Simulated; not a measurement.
Consider the redistribution: `B[SiH2][SiH2]CF` + `NBO` → `B[SiH2]BO` + `N[SiH2]CF`.

Calculated with an electronic-structure code (gas phase, PBE0-D4/def2-TZVP geometries, no zero-point term in ΔE). CCSD(T)/CBS adds triple-zeta CCSD(T) − MP2 to the extrapolated MP2 energy (def2 sets, frozen cores). This one scheme is used for every species. One conformer a species, not always the lowest. Close contacts that the SMILES don't draw, and that count in the energies: F···B 1.84 Å in `B[SiH2][SiH2]CF`.

| species | CCSD(T)/CBS(def2) energy (Eh) |
| --- | --- |
| `B[SiH2][SiH2]CF` | -745.55663 |
| `NBO` | -157.17416 |
| `B[SiH2]BO` | -417.44038 |
| `N[SiH2]CF` | -485.25003 |

(1) Work out ΔE.

Largest T1 diagnostic among the species: 0.016.

Answers

(1) ΔE = (-417.44038) + (-485.25003) − (-745.55663) − (-157.17416) = 0.04038 Eh = +1.10 eV.

The D4 term adds +0.08 eV with B3LYP and +0.04 eV with PBE0; it sums over pairs of atoms, weighted by their polarisabilities, and B3LYP, whose exchange is more repulsive, gets the larger term. In def2-TZVPP, CCSD(T) changes the Hartree–Fock value by +0.36 eV (the triples alone add +0.06 eV) and MP2 changes it by +0.39 eV.

B3LYP here is the variant with VWN-RPA as its local correlation; programs differ in this.

Wall-clock times of runs on species here (7 to 13 atoms): PBE0-D4/def2-TZVPP single point (4 runs), 1.8 to 3.4 s each on 2 to 4 threads; PBE0-D4/def2-TZVP vibrational analysis (3 runs), 62 s to 2.2 min each on 2 threads. They ran on Arm Neoverse V2 or Intel Xeon Platinum 8488C (where recorded). Some hosts were shared, and the program was a development build.
